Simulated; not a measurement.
The numbers below are computed, except where a source is named.
Ionisation ladder of thulium, from Tm44+ to Tm65+. Each ion is in the ground configuration listed by NIST, and IE = E(next ion) - E(this ion). Level of theory: scalar-relativistic Kohn-Sham, BLYP, spin-polarised, spherical densities, finite nucleus; open shells are filled with parallel spins first (spin-orbit coupling, left out, can overturn this in heavy ions); Fermi nuclear charge, rms radius 5.2256 fm (a radial shooting solver on a logarithmic mesh with Libxc functionals).

| species | configuration | E (hartree) | IE, Delta-SCF (eV) | IE, NIST (eV) | kind | error (eV) |
|---|---|---|---|---|---|---|
| Tm44+ | [Ar] 3d7 | -12102.3412 | 3664.9 | 3653 | theory | +11.9 |
| Tm45+ | [Ar] 3d6 | -11967.6602 | 3782.4 | 3775 | theory | +7.4 |
| Tm46+ | [Ar] 3d5 | -11828.6596 | 3934.8 | 3895 | theory | +39.8 |
| Tm47+ | [Ar] 3d4 | -11684.0568 | 4057.7 | 4075 | theory | -17.3 |
| Tm48+ | [Ar] 3d3 | -11534.9393 | 4181.5 | 4199 | theory | -17.5 |
| Tm49+ | [Ar] 3d2 | -11381.2702 | 4306.3 | 4335 | theory | -28.7 |
| Tm50+ | [Ar] 3d1 | -11223.0180 | 4431.6 | 4461 | theory | -29.4 |
| Tm51+ | [Ar] | -11060.1587 | 4892.1 | 4812 | theory | +80.1 |
| Tm52+ | [Ne] 3s2 3p5 | -10880.3768 | 5002.2 | 4922 | theory | +80.2 |
| Tm53+ | [Ne] 3s2 3p4 | -10696.5489 | 5110.9 | 5044 | theory | +66.9 |
| Tm54+ | [Ne] 3s2 3p3 | -10508.7277 | 5254.4 | 5157 | theory | +97.4 |
| Tm55+ | [Ne] 3s2 3p2 | -10315.6313 | 5367.6 | 5527 | theory | -159.4 |
| Tm56+ | [Ne] 3s2 3p1 | -10118.3754 | 5479.0 | 5656 | theory | -177.0 |
| Tm57+ | [Ne] 3s2 | -9917.0269 | 5919.1 | 5901 | theory | +18.1 |
| Tm58+ | [Ne] 3s1 | -9699.5058 | 6041.6 | 6023 | theory | +18.6 |
| Tm59+ | [Ne] | -9477.4811 | 13662.6 | 13347 | theory | +315.6 |
| Tm60+ | [He] 2s2 2p5 | -8975.3904 | 13965.5 | 13651 | theory | +314.5 |
| Tm61+ | [He] 2s2 2p4 | -8462.1670 | 14263.3 | 13988 | theory | +275.3 |
| Tm62+ | [He] 2s2 2p3 | -7938.0018 | 14666.8 | 14300 | theory | +366.8 |
| Tm63+ | [He] 2s2 2p2 | -7399.0082 | 14979.6 | 15663 | theory | -683.4 |
| Tm64+ | [He] 2s2 2p1 | -6848.5181 | 15286.6 | 16036 | theory | -749.4 |
| Tm65+ | [He] 2s2 | -6286.7459 | 16544.0 | 16510 | theory | +34.0 |

Reference values: NIST Atomic Spectra Database (exp. = measured, semi-emp. = semi-empirical, theory = theoretical value adopted there). The ionisation energy per charge of the ion left behind rises most, in proportion, at Tm59+ ([Ne]), from 102.40 to 227.71 eV. Open shells are spherical and high-spin; term and fine-structure splittings are not resolved. Spin-orbit splitting is averaged out at the scalar-relativistic level.

Cost: 23 timed runs behind this took 0.05 to 0.12 s of wall time each (median 0.1 s), on one thread (processor not recorded).
